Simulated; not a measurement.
U2.875+, 89.125 electrons, occupied as [Rn] 5f(5/2: 3.125, 7/2: 0) (fractional occupations, a model configuration). All-electron calculation, Dirac Kohn-Sham, LDA (Slater exchange, Perdew-Wang correlation), spin-unpolarised, spherical densities, finite nucleus; Fermi nuclear charge, rms radius 5.8571 fm. Program: a radial shooting solver on a logarithmic mesh with Libxc functionals.

Radial electron density D(r) = 4 pi r^2 rho(r):

| r (bohr) | D(r) (e/bohr) |
|---|---|
| 0.001764 | 46.33 |
| 0.002054 | 55.06 |
| 0.002372 | 64.33 |
| 0.002761 | 75.05 |
| 0.003189 | 85.91 |
| 0.003712 | 97.79 |
| 0.004287 | 109.0 |
| 0.004951 | 119.6 |
| 0.005764 | 129.4 |
| 0.006656 | 136.6 |
| 0.007749 | 141.3 |
| 0.008949 | 142.7 |
| 0.01042 | 140.7 |
| 0.01203 | 136.4 |
| 0.0139 | 131.0 |
| 0.01618 | 126.4 |
| 0.01868 | 125.2 |
| 0.02175 | 129.5 |
| 0.02512 | 139.2 |
| 0.02924 | 153.7 |
| 0.03377 | 167.6 |
| 0.039 | 176.7 |
| 0.0454 | 176.8 |
| 0.05244 | 167.6 |
| 0.06104 | 153.5 |
| 0.0705 | 144.4 |
| 0.08207 | 146.6 |
| 0.09478 | 158.7 |
| 0.1095 | 170.8 |
| 0.1274 | 169.9 |
| 0.1472 | 151.4 |
| 0.1713 | 123.8 |
| 0.1979 | 107.5 |
| 0.2303 | 109.9 |
| 0.266 | 121.2 |
| 0.3072 | 123.1 |
| 0.3577 | 105.5 |
| 0.4131 | 78.31 |
| 0.4809 | 54.34 |
| 0.5553 | 43.26 |
| 0.6465 | 39.30 |
| 0.7466 | 35.49 |
| 0.8623 | 28.95 |
| 1.004 | 21.30 |
| 1.159 | 15.83 |
| 1.35 | 12.20 |
| 1.559 | 9.659 |
| 1.815 | 7.005 |
| 2.096 | 4.532 |
| 2.42 | 2.498 |
| 2.817 | 1.094 |
| 3.254 | 0.4076 |
| 3.788 | 0.1138 |
| 4.375 | 0.02693 |
| 5.093 | 0.004572 |
| 5.882 | 0.0006704 |

D(r) has 4 maxima, at r = 0.00888, 0.0422, 0.118, 0.290 bohr, and minima at 0.0181, 0.0746, 0.209 bohr, inside which lie 2.07, 10.94, 30.23 electrons.

The calculation behind this took 0.18 s of wall time on one thread (processor not recorded).
